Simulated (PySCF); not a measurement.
A geometry optimisation, step by step.

Compound: SnH2Me(OAc), C3H8O2Sn.
Bonds: Sn1–C4, Sn1–O8, O8–C9, C9–C10, C9–O11. Hydrogens: H2, H3 on Sn1; H5, H6, H7 on C4; H12, H13, H14 on C10.

Method: PySCF, PBE0-D3(BJ)/def2-SVP geometry optimisation, gas phase, def2 core potentials past Kr; density fitting, grid level 1; the optimiser is geomeTRIC in internal coordinates, started from a GFN2-xTB structure with every atom displaced at random (about 0.03 Å). The frame can shift and turn from step to step; on so coarse a grid that alone can change the energy by a few meV, and forces under 0.02 eV/Å are noise.

Step 0: E = -13153.6542 eV, largest atomic force 4.854 eV/Å
```
atom  x, y, z in Å  |  force x, y, z in eV/Å
Sn1     0.877    1.152    0.573   -2.296   1.108  -0.039
H2      0.756    1.019    2.227   -0.053   0.061   0.614
H3      2.313    1.015   -0.073    2.115  -0.142  -0.885
C4     -0.308    2.789   -0.316   -3.178  -3.556   0.905
H5     -0.066    3.742   -0.038    1.154   2.964   0.886
H6     -1.446    2.663    0.016    2.246   0.017  -0.494
H7     -0.342    2.694   -1.387    0.256  -0.100  -0.862
O8     -0.259   -0.359   -0.224   -0.682   0.453  -0.101
C9      0.193   -1.499    0.205   -2.490  -1.177  -2.823
C10    -0.562   -2.721   -0.334   -1.077   1.335  -0.981
O11     1.168   -1.602    0.861    2.857  -0.172   2.342
H12    -0.065   -3.622    0.010    0.011  -0.403   0.017
H13    -0.645   -2.661   -1.480    0.380  -0.135   1.472
H14    -1.633   -2.654    0.004    0.757  -0.254  -0.050
```

Step 1: E = -13154.2292 eV, largest atomic force 1.176 eV/Å
```
atom  x, y, z in Å  |  force x, y, z in eV/Å
Sn1     0.834    1.195    0.540    0.651  -0.552   0.062
H2      0.709    1.085    2.251    0.079   0.032  -0.190
H3      2.438    1.121   -0.162   -0.506  -0.008   0.306
C4     -0.340    2.738   -0.279   -0.565   0.278  -0.210
H5     -0.053    3.749    0.042    0.161  -0.051  -0.087
H6     -1.377    2.572    0.043   -0.064  -0.022   0.065
H7     -0.336    2.655   -1.376    0.134   0.138   0.024
O8     -0.274   -0.372   -0.274    0.383   0.179  -0.060
C9      0.215   -1.521    0.132   -1.131  -0.229   0.230
C10    -0.586   -2.711   -0.347    0.218   0.233  -0.121
O11     1.143   -1.607    0.907    0.549   0.166   0.023
H12    -0.147   -3.637    0.037   -0.036  -0.052  -0.041
H13    -0.611   -2.704   -1.443    0.066  -0.124  -0.136
H14    -1.634   -2.606   -0.029    0.061   0.012   0.136
```

Step 2: E = -13154.2766 eV, largest atomic force 0.561 eV/Å
```
atom  x, y, z in Å  |  force x, y, z in eV/Å
Sn1     0.799    1.170    0.552    0.306  -0.043  -0.166
H2      0.675    1.076    2.253    0.019   0.019  -0.026
H3      2.386    1.035   -0.117   -0.245   0.075   0.143
C4     -0.336    2.785   -0.289    0.070   0.076  -0.045
H5      0.022    3.778    0.036    0.033  -0.205  -0.067
H6     -1.377    2.670    0.028   -0.174  -0.008   0.078
H7     -0.309    2.717   -1.388    0.075   0.052   0.070
O8     -0.342   -0.360   -0.259   -0.388  -0.269   0.008
C9      0.146   -1.511    0.142    0.327   0.158  -0.427
C10    -0.567   -2.746   -0.339   -0.099   0.254   0.119
O11     1.159   -1.551    0.816    0.144  -0.107   0.367
H12    -0.044   -3.646    0.001   -0.008   0.047   0.016
H13    -0.635   -2.730   -1.433    0.031   0.011  -0.109
H14    -1.598   -2.733    0.039   -0.092  -0.062   0.040
```

Step 3: E = -13154.2913 eV, largest atomic force 0.268 eV/Å
```
atom  x, y, z in Å  |  force x, y, z in eV/Å
Sn1     0.806    1.153    0.538   -0.114   0.220  -0.042
H2      0.712    1.075    2.235    0.000   0.026   0.065
H3      2.364    1.039   -0.131    0.094   0.006  -0.028
C4     -0.352    2.768   -0.293   -0.006  -0.093   0.069
H5      0.031    3.749    0.027    0.008  -0.066   0.001
H6     -1.396    2.661    0.041    0.073   0.025  -0.015
H7     -0.325    2.709   -1.390    0.014   0.009   0.010
O8     -0.339   -0.384   -0.247    0.076   0.056   0.136
C9      0.170   -1.518    0.170    0.006  -0.044  -0.265
C10    -0.566   -2.718   -0.347    0.033  -0.174   0.086
O11     1.158   -1.566    0.884   -0.183   0.079  -0.057
H12    -0.075   -3.636   -0.006   -0.024  -0.050  -0.007
H13    -0.600   -2.688   -1.447    0.018   0.019   0.052
H14    -1.606   -2.688    0.009    0.005  -0.013  -0.005
```

Step 4: E = -13154.2971 eV, largest atomic force 0.300 eV/Å
```
atom  x, y, z in Å  |  force x, y, z in eV/Å
Sn1     0.799    1.159    0.528   -0.095  -0.042   0.079
H2      0.706    1.076    2.228   -0.001   0.025   0.027
H3      2.359    1.055   -0.137    0.116  -0.011  -0.043
C4     -0.342    2.779   -0.280   -0.110  -0.052   0.003
H5      0.056    3.747    0.053    0.017   0.025   0.026
H6     -1.388    2.682    0.052    0.088   0.033  -0.034
H7     -0.310    2.735   -1.377   -0.012   0.011  -0.018
O8     -0.354   -0.374   -0.273   -0.037  -0.121  -0.150
C9      0.154   -1.512    0.131   -0.130   0.135   0.235
C10    -0.563   -2.743   -0.344   -0.013   0.039  -0.116
O11     1.123   -1.540    0.871    0.148  -0.050  -0.025
H12    -0.062   -3.642    0.030    0.013   0.008  -0.001
H13    -0.591   -2.749   -1.444   -0.019  -0.021   0.031
H14    -1.606   -2.719    0.007    0.033   0.020  -0.014
```

Step 5: E = -13154.3008 eV, largest atomic force 0.091 eV/Å
```
atom  x, y, z in Å  |  force x, y, z in eV/Å
Sn1     0.790    1.158    0.538    0.056  -0.071   0.004
H2      0.684    1.090    2.241    0.000  -0.004  -0.013
H3      2.363    1.050   -0.118   -0.011   0.014   0.015
C4     -0.340    2.776   -0.286   -0.004   0.008  -0.038
H5      0.061    3.744    0.049    0.009   0.003   0.007
H6     -1.385    2.687    0.038   -0.035   0.015   0.008
H7     -0.302    2.730   -1.383   -0.001   0.011   0.000
O8     -0.360   -0.379   -0.269   -0.023  -0.037   0.018
C9      0.157   -1.513    0.133    0.000   0.047  -0.025
C10    -0.566   -2.741   -0.342    0.003   0.005   0.002
O11     1.151   -1.544    0.841    0.010   0.003   0.034
H12    -0.055   -3.644    0.011    0.001   0.005   0.001
H13    -0.617   -2.736   -1.440   -0.002   0.000  -0.012
H14    -1.600   -2.723    0.029   -0.004   0.003  -0.001
```

Step 6: E = -13154.3014 eV, largest atomic force 0.035 eV/Å
```
atom  x, y, z in Å  |  force x, y, z in eV/Å
Sn1     0.790    1.152    0.533    0.008   0.014   0.007
H2      0.692    1.086    2.236   -0.003   0.008  -0.002
H3      2.360    1.043   -0.128   -0.009   0.006   0.006
C4     -0.340    2.780   -0.286    0.022  -0.023  -0.009
H5      0.071    3.743    0.050    0.005  -0.003   0.005
H6     -1.385    2.699    0.043   -0.011   0.006   0.006
H7     -0.307    2.737   -1.383    0.000   0.003   0.002
O8     -0.368   -0.381   -0.266   -0.010  -0.024  -0.003
C9      0.150   -1.513    0.140   -0.007   0.015  -0.030
C10    -0.563   -2.743   -0.344    0.006  -0.010   0.015
O11     1.137   -1.538    0.858    0.006   0.003   0.010
H12    -0.051   -3.643    0.014   -0.002   0.001   0.001
H13    -0.604   -2.738   -1.442    0.001   0.005  -0.005
H14    -1.601   -2.729    0.018   -0.007  -0.001  -0.002
```

Step 7: E = -13154.3017 eV, largest atomic force under 0.02 eV/Å
```
atom  x, y, z in Å  |  force x, y, z in eV/Å
Sn1     0.786    1.150    0.533    0.001   0.006   0.007
H2      0.687    1.087    2.235   -0.005   0.003   0.005
H3      2.357    1.042   -0.125    0.005   0.003  -0.002
C4     -0.337    2.781   -0.286   -0.001  -0.013  -0.002
H5      0.080    3.740    0.052    0.001   0.002   0.003
H6     -1.383    2.707    0.043    0.010   0.006  -0.003
H7     -0.303    2.741   -1.383   -0.002   0.001  -0.001
O8     -0.374   -0.382   -0.269   -0.005  -0.009  -0.005
C9      0.147   -1.512    0.137   -0.013   0.008  -0.009
C10    -0.562   -2.745   -0.343    0.003  -0.009   0.002
O11     1.135   -1.534    0.855    0.007   0.000   0.006
H12    -0.048   -3.643    0.016   -0.001   0.000   0.000
H13    -0.605   -2.742   -1.441    0.000   0.002   0.003
H14    -1.601   -2.733    0.021    0.000   0.001  -0.003
```

Q: Summarise the path.

A: The energy falls by 14.93 kcal/mol from step 0 to step 7; nine tenths of that is first reached at step 2. It falls at every step. The largest force goes from 4.854 to under 0.02 eV/Å. Among the bonds Sn1–H3 changes most, from 1.580 to 1.707 Å; the atoms move by 0.090 Å rms after alignment.

Q: Follow the three bonds and two angles with the largest change from start to end.

A: 
```
step  E above end (kcal/mol)  largest force (eV/Å)  Sn1–H3 (Å)  C4–H6 (Å)  C4–H5 (Å)  Sn1–C4–H5 (°)  H6–C4–H7 (°)
   0                   14.93                 4.854       1.580      1.192      1.022          117.1         103.8
   1                    1.67                 1.176       1.752      1.099      1.099          114.5         106.5
   2                    0.58                 0.561       1.727      1.094      1.104          113.0         107.8
   3                    0.24                 0.268       1.700      1.101      1.101          111.7         108.7
   4                    0.11                 0.300       1.698      1.102      1.098          111.1         109.0
   5                    0.02                 0.091       1.708      1.098      1.099          110.9         108.9
   6                    0.01                 0.035       1.708      1.098      1.099          110.6         109.0
   7                    0.00            under 0.02       1.707      1.099      1.099          110.4         109.0
```

The cost below is that of the whole optimisation. Time: 59 s wall; peak memory 0.56 GiB. Hardware: an Arm Neoverse V2 with one thread, no GPU, shared host.
